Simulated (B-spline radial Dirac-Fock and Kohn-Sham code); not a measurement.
Binding energies of Hs⁷⁴⁺ at several levels of theory

System: the Hs⁷⁴⁺ ion in the configuration [Ar] 3d10 4s2 4p4 (predicted ground configuration).

The density-functional columns are spherical, spin-unpolarised Dirac-Kohn-Sham results without Breit or QED terms: −ε is minus the orbital energy of the initial state and ΔSCF the difference of two total energies. The reference in the last column comes from relaxed Dirac-Fock hole states (ΔSCF) with Breit and QED corrections and a finite nucleus. All numbers are from a radial B-spline solver, in eV; a selection of levels is shown. The Kohn-Sham columns are given as differences from the reference. For the 1s level of heavy atoms much of the gap between ΔSCF and the reference is the Breit and QED part, -1320.9 eV here; for other levels the error of the functional can be larger.

```csv
level,LDA −ε − DF,LDA ΔSCF − DF,Dirac-Fock
K,+264.2,+1347.9,178216.7
L1,-211.2,+40.8,39882.3
L2,-90.6,+235.8,38843.0
M1,-158.8,-57.9,14164.6
M2,-118.3,-9.4,13698.7
M4,-90.3,+16.2,10827.0
M5,-96.5,+4.9,10431.9
N1,-42.5,+9.2,6860.8
"N2,3",-31.7,+16.9,6139.1
```

Values without a named source are computed, but for edge energies of neutral atoms, which are taken from tables.
